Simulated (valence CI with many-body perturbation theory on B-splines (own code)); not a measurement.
# Level structure of Mc CXI

Computed by relativistic CI+MBPT: three valence electrons over a frozen Dirac-Fock core [He], a basis of 11 s, 11 p, 10 d, 8 f, 5 g, 2 h functions for each j, with the one-electron correlation potential Σ1 (screened to all orders), the two-electron term Σ2, the three-electron term Σ3, Breit, model QED; selected single and double excitations, second order for the rest, scaled by the run's own slope (own B-spline code, finite nucleus).

The last digits are not significant, and no measured levels were compared; by estimate large intervals hold to a few tenths of a per cent, small ones and those within an open d or f shell to about a per cent. The start configuration was taken from a lighter ion of the sequence.

Levels 181 to 225 of 226, with energies above the lowest level, (2s^2 2p1/2) J=1/2. "Leading %" is the weight of the configuration and term that name the level; weights of strongly mixed levels are sums over their largest components and can fall short, so below about 35 % the name and the second component can differ from the true leading terms, or belong to a minority configuration. In the jj column 3d3/2^4 stands for four electrons in 3d with j = 3/2. Lifetimes count E1, E2, E3, M1 and M2 decay at the calculated energies, and are blank where another channel may lead or the interval is too uncertain; long ones can be off by a factor of two.

```
No.  Configuration  Term     J  E (eV)  Leading %   Second component                 Leading jj  Lifetime
181         2s2 6s    2S   1/2   52301         97                                2s^2 6s (97 %)   1.44 fs
182       2s 2p 3d   2D°   5/2   52307         42  33 % 2s 2p 3d 4P°     2s 2p3/2 3d5/2 (100 %)    111 as
183       2s 2p 3d   4D°   7/2   52311         57  33 % 2s 2p 3d 2F°     2s 2p3/2 3d5/2 (100 %)   75.8 as
184         2s2 6p   2P°   1/2   52314         97                             2s^2 6p1/2 (97 %)   1.66 fs
185       2s 2p 3d   2D°   3/2   52330         39  33 % 2s 2p 3d 2P°     2s 2p3/2 3d5/2 (100 %)    116 as
186       2s 2p 3d   2P°   1/2   52364         80  10 % 2s 2p 3d 4D°     2s 2p3/2 3d5/2 (100 %)   92.0 as
187       2s 2p 3d   2F°   7/2   52463         72  16 % 2s 2p 3d 4F°     2s 2p3/2 3d5/2 (100 %)    212 as
188       2s 2p 3d   2D°   5/2   52489         62  17 % 2s 2p 3d 2F°     2s 2p3/2 3d5/2 (100 %)   64.1 as
189       2s 2p 3d   2P°   3/2   52498         68   9 % 2s 2p 3d 2D°     2s 2p3/2 3d5/2 (100 %)   88.9 as
190       2s 2p 6s   4P°   1/2   52528         73  27 % 2s 2p 6s 2P°        2s 2p1/2 6s (100 %)   1.50 fs
191       2s 2p 6p    4D   1/2   52538         62   22 % 2s 2p 6p 2P     2s 2p1/2 6p1/2 (100 %)   1.19 fs
192       2s 2p 6s   4P°   3/2   52563         56  44 % 2s 2p 6s 2P°        2s 2p1/2 6s (100 %)   1.47 fs
193       2s 2p 6s   2P°   1/2   52568         84  16 % 2s 2p 6s 4P°        2s 2p1/2 6s (100 %)   1.54 fs
194       2s 2p 6p    4D   3/2   52573         38   36 % 2s 2p 6p 2D     2s 2p1/2 6p1/2 (100 %)    991 as
195       2s 2p 6p    4P   1/2   52580         38   22 % 2s 2p 6p 2P     2s 2p1/2 6p1/2 (100 %)   1.42 fs
196         2p2 3d    4D   7/2   52669         49     35 % 2p2 3d 4F  2p1/2 2p3/2 3d5/2 (100 %)    608 as
197         2p2 3d    2G   9/2   52674         66     34 % 2p2 3d 4F  2p1/2 2p3/2 3d5/2 (100 %)    631 as
198         2p2 3d    2P   3/2   52693         50     22 % 2p2 3d 4P  2p1/2 2p3/2 3d5/2 (100 %)    118 as
199         2p2 3d    2F   5/2   52694         40     36 % 2p2 3d 2D  2p1/2 2p3/2 3d5/2 (100 %)    116 as
200         2p2 3d    4P   5/2   52715         46     32 % 2p2 3d 2D  2p1/2 2p3/2 3d5/2 (100 %)   58.6 as
201         2p2 3d    2F   7/2   52718         72     17 % 2p2 3d 4F  2p1/2 2p3/2 3d5/2 (100 %)   58.7 as
202         2p2 3d    2D   3/2   52746         59     23 % 2p2 3d 2P  2p1/2 2p3/2 3d5/2 (100 %)   82.3 as
203         2p2 3d    2P   1/2   52749         54     40 % 2p2 3d 2S  2p1/2 2p3/2 3d5/2 (100 %)   81.8 as
204         2s2 6p   2P°   3/2   52774         97                             2s^2 6p3/2 (97 %)   6.22 fs
205         2s2 6d    2D   3/2   52783         97                             2s^2 6d3/2 (97 %)    595 as
206         2s2 6d    2D   5/2   52882         97                             2s^2 6d5/2 (97 %)    747 as
207         2s2 6f   2F°   5/2   52887         97                             2s^2 6f5/2 (97 %)   1.27 fs
208         2s2 6f   2F°   7/2   52932         97                             2s^2 6f7/2 (97 %)   1.36 fs
209         2s2 6g    2G   7/2   52932         97                             2s^2 6g7/2 (97 %)   2.45 fs
210         2s2 6g    2G   9/2   52959         97                             2s^2 6g9/2 (97 %)   2.54 fs
211         2s2 6h   2H°   9/2   52959         97                             2s^2 6h9/2 (97 %)   3.84 fs
212         2s2 6h   2H°  11/2   52976         97                            2s^2 6h11/2 (97 %)   3.91 fs
213       2s 2p 6p    4P   3/2   53000         29   27 % 2s 2p 6p 4D     2s 2p1/2 6p3/2 (100 %)   3.53 fs
214       2s 2p 6d   4F°   3/2   53007         51  16 % 2s 2p 6d 2D°     2s 2p1/2 6d3/2 (100 %)    972 as
215       2s 2p 6p    2P   1/2   53032         24   16 % 2s 2p 6p 2S      2s 2p1/2 6p3/2 (71 %)   1.75 fs
216       2s 2p 6p    2D   5/2   53036         44   39 % 2s 2p 6p 4D     2s 2p1/2 6p3/2 (100 %)   6.57 fs
217       2s 2p 6p    2D   3/2   53036         37   27 % 2s 2p 6p 2P     2s 2p1/2 6p3/2 (100 %)   2.62 fs
218       2s 2p 6d   4D°   1/2   53042         38  33 % 2s 2p 6d 2P°      2s 2p1/2 6d3/2 (76 %)    365 as
219       2s 2p 6d   2F°   5/2   53043         40  35 % 2s 2p 6d 4F°     2s 2p1/2 6d3/2 (100 %)   1.87 fs
220       2s 2p 6d   2D°   3/2   53044         29  24 % 2s 2p 6d 4F°     2s 2p1/2 6d3/2 (100 %)    624 as
221         2p2 6s    4P   1/2   53046         31     23 % 2p2 6s 2S          2p1/2^2 6s (69 %)   1.72 fs
222         2p2 6p   2P°   1/2   53054         35    27 % 2p2 6p 4D°       2p1/2^2 6p1/2 (74 %)   1.82 fs
223       2s 2p 6d   4D°   5/2   53107         26  25 % 2s 2p 6d 2F°     2s 2p1/2 6d5/2 (100 %)    737 as
224       2s 2p 6f    4G   5/2   53111         44   18 % 2s 2p 6f 4F     2s 2p1/2 6f5/2 (100 %)   1.33 fs
225       2s 2p 6d   2F°   7/2   53143         44  34 % 2s 2p 6d 4F°     2s 2p1/2 6d5/2 (100 %)    735 as
```

Time and hardware: the calculation behind this took 1.8 min (wall time) on one thread of AMD EPYC 7R43 (Zen 3). The host was shared, so the time is rough.
